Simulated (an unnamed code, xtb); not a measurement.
Relative energy of two isomers of C4H8S2Si

Structure a: `CC#C[Si@H](S)SC`, a singlet. Structure b: `C=C[SiH]1SCCS1`, a singlet. Both are isolated molecules in the gas phase, relaxed with B3LYP/def2-SVP, each in the lowest conformer that the search found.

Runs give these differences E(b) − E(a): GFN2-xTB −17.2 kcal/mol; HF/STO-3G −29.8 kcal/mol (at GFN2-xTB geometries); r2SCAN-D4/def2-SVP −17.7 kcal/mol (at GFN2-xTB geometries).

Problem. Estimate E(b) − E(a) at the level CCSD(T)/def2-SVP + ΔMP2/def2-TZVPP.

Solution. Calculated at CCSD(T)/def2-SVP + ΔMP2/def2-TZVPP: E(b) − E(a) = −15.9 kcal/mol, so structure b lies lower.

The same difference at several levels:

```csv
level,geometry,E(b) − E(a) (kcal/mol),departure from the last row (kcal/mol),"job, with rough time for the two"
GFN2-xTB,GFN2-xTB,−17.2,−1.4,optimisation
HF/STO-3G,GFN2-xTB,−29.8,−13.9,"single point, 0.52 s"
r2SCAN-D4/def2-SVP,GFN2-xTB,−17.7,−1.8,"single point, 5.2 s"
B3LYP/def2-SVP,B3LYP/def2-SVP,−13.8,+2.1,"optimisation, 70 s"
HF/def2-SVP,B3LYP/def2-SVP,−10.9,+5.0,part of the CCSD(T) run
MP2/def2-SVP,B3LYP/def2-SVP,−14.7,+1.2,part of the CCSD(T) run
CCSD(T)/def2-SVP,B3LYP/def2-SVP,−16.2,−0.4,single point
CCSD(T)/def2-SVP + ΔMP2/def2-TZVPP,B3LYP/def2-SVP,−15.9,,"single point, 90 s"
```

As drawn, b has 1 C=C, 1 C–S, 1 C–H in place of 1 C≡C, 1 S–H. Structure a has no ring, b a 5-membered ring.

The levels shown agree on the order. The largest departure from CCSD(T)/def2-SVP + ΔMP2/def2-TZVPP is that of HF/STO-3G, 13.9 kcal/mol. A small imaginary or near-zero mode remains, so no thermal terms are given. The last row adds to CCSD(T) the change of the MP2 difference between the two basis sets, here +0.4 kcal/mol.

The correlated steps freeze 19 core orbitals. Run with the unnamed code, xtb 6.7.1; the last row on 4 threads of Arm Neoverse V1 on a shared host.

Wall time of the runs with 15 atoms in the input: unnamed code (10 runs), 0.26 to 40 s each. They ran on 4 threads of Arm Neoverse V1. Each time covers all that its run computed. The machines were shared, so the times are rough. The unnamed code was a development build.
